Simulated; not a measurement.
Species: Te. Configuration: [Kr] 4d10 5s2 5p4. All-electron calculation, scalar-relativistic Kohn-Sham, PBE, spin-polarised, spherical densities, point nucleus; open shells are filled with parallel spins first (spin-orbit coupling, left out, can overturn this in heavy ions). Program: a radial shooting solver on a logarithmic mesh with Libxc functionals.

Local quantities along the radius. ELF = 1/(1 + alpha^2) is the electron localisation function; alpha = (tau - tau_W)/tau_unif compares the Pauli kinetic energy density with that of the uniform gas (summed over spins). tau is taken from the large components.

r (bohr)	ELF	alpha
0.001114	0.999	0.02328
0.001286	0.999	0.02332
0.001497	0.999	0.02353
0.001729	0.999	0.02391
0.001997	0.999	0.02448
0.002306	0.999	0.02528
0.002663	0.999	0.02636
0.003076	0.999	0.02778
0.003581	0.999	0.02974
0.004135	0.999	0.03215
0.004776	0.999	0.03527
0.005515	0.998	0.03933
0.00637	0.998	0.04468
0.007356	0.997	0.05183
0.008564	0.996	0.06219
0.00989	0.994	0.07594
0.01142	0.991	0.09552
0.01319	0.985	0.1241
0.01523	0.973	0.1670
0.01759	0.949	0.2329
0.02048	0.895	0.3427
0.02365	0.796	0.5057
0.02732	0.643	0.7459
0.03155	0.473	1.055
0.03644	0.355	1.349
0.04242	0.318	1.465
0.04899	0.367	1.313
0.05657	0.486	1.028
0.06534	0.624	0.7756
0.07546	0.721	0.6215
0.08714	0.754	0.5709
0.1014	0.712	0.6364
0.1172	0.584	0.8440
0.1353	0.413	1.192
0.1563	0.321	1.455
0.1805	0.368	1.311
0.2084	0.530	0.9425
0.2426	0.695	0.6628
0.2802	0.763	0.5575
0.3236	0.737	0.5975
0.3737	0.568	0.8720
0.4316	0.287	1.574
0.5025	0.192	2.055
0.5803	0.367	1.313
0.6702	0.653	0.7288
0.774	0.763	0.5568
0.8939	0.747	0.5826
1.032	0.639	0.7519
1.202	0.445	1.116
1.388	0.295	1.545
1.603	0.277	1.616
1.851	0.410	1.201
2.138	0.616	0.7888
2.469	0.739	0.5951
2.874	0.753	0.5725
3.319	0.685	0.6773
3.834	0.542	0.9187
4.427	0.346	1.374
5.113	0.167	2.232
5.905	0.060	3.961
6.874	0.015	8.199
7.939	0.003	18.84
9.169	0.000	50.69

On this mesh the ELF has minima near r = 0.042, 0.16, 0.50, 1.6 bohr, which separate the shells, and maxima near 0.087 (0.75), 0.28 (0.76), 0.77 (0.76), 2.9 (0.75).

Run time: the calculation behind this took 0.32 s on one thread of Arm Neoverse N1. The host was shared with other jobs.
